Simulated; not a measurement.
The numbers below are computed, except where a source is named.
Valence configurations of Rn II. Level of theory: scalar-relativistic Kohn-Sham, PBE, spin-polarised, spherical densities, finite nucleus; open shells are filled with parallel spins first (spin-orbit coupling, left out, can overturn this in heavy ions); Fermi nuclear charge, rms radius 5.6915 fm (a radial shooting solver on a logarithmic mesh with Libxc functionals). Energies are relative to [Hg] 6p5; eigenvalues in eV for spin up.

valence                     E (eV)  moment (Bohr magnetons)    e(4f)    e(5d)    e(6p)    e(6s)
[Hg] 6p5                     0.000                        1  -226.14  -55.693  -16.257  -31.021
[Xe] 4f14 5d9 6s2 6p6       41.462                        1  -233.29  -61.010  -17.277  -33.034
[Xe] 4f14 5d9.5 6s2 6p5.5   20.355                        1  -229.71  -58.360  -16.773  -32.038
[Xe] 4f13 5d10 6s2 6p6      220.50                        1  -249.47  -62.979  -17.356  -33.239
[Xe] 4f14 5d10 6s1.5 6p5.5   7.436                        1  -227.04  -56.535  -16.596  -31.563
[Xe] 4f13.5 5d9.5 6s2 6p6   129.45                        1  -241.34  -61.995  -17.317  -33.138

NIST lists [Hg] 6p5 as the ground configuration; this level of theory agrees among the configurations tried. The energies are those of spherical high-spin densities, not of single terms.

Time and hardware: 6 timed runs behind this took 0.29 to 0.3 s of wall time each (median 0.29 s), on one thread (processor not recorded).
